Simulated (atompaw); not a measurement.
**Pseudopotential generation for neptunium (Np): PAW (atompaw), PBE, scalar-relativistic.**

atompaw 4.2.0.5 input, output lines left out:

```
Np 93
GGA-PBE scalarrelativistic loggrid 2001 logderivrange -2 5 176
7 7 6 5 0 0
7 1 0
6 2 0
5 3 5
0 0 0
c
c
c
c
c
c
v
c
c
c
c
c
v
c
c
c
v
c
v
3
3.00 2.50 2.85 2.20
y
1.35
n
y
5.05
n
y
1.35
n
y
0.3
n
custom rrkj vanderbiltortho sinc
4 0 troulliermartins
3.00
2.95
3.00
3.00
3.00
3.00
3.00
3.00
```

Poles of the logarithmic derivatives, all-electron (AE) and pseudo (PS). s: poles at 2.5 (AE) and 2.4, 3.6 (PS) Ry. p: poles at -1.4, 4.3 (AE) and 4.2 (PS) Ry. d: poles at 1.0 (AE) and 1.0 (PS) Ry. f: poles at 0.0, 4.0 (AE) and 0.0, 2.8 (PS) Ry. Test radius 3.02 bohr.

* Cutoffs needed: 15 Ry and 18 Ry (the cutoffs (Ry, on a coarse ladder) from which the occupation-weighted sum of valence levels, in a spherical-Bessel basis at the reference potential, stays within 10 and 1 mRy of its value at 400 Ry)
* Ghost test: ghost states, extra bound levels that the all-electron valence spectrum of the same l lacks: s at -61.4 eV, p at -60.6 eV; a true bound ghost makes a file unfit for plane-wave use (spherical-Bessel basis up to 400 Ry, 20 bohr box)
* Lowest eigenvalue of the overlap operator: 0.02 (p channel)
* Overlap eigenvalues printed by atompaw (projector basis): 0.0197, 0.0537, 0.104, 0.434, 0.465, 25.9, 103, 301
* Share of each valence orbital outside the PAW sphere: 7s 79 %, 7p 96 %, 6d 57 %, 5f 6 %

Run time: the atompaw run behind this took 61 s of wall time on one thread (processor not recorded).
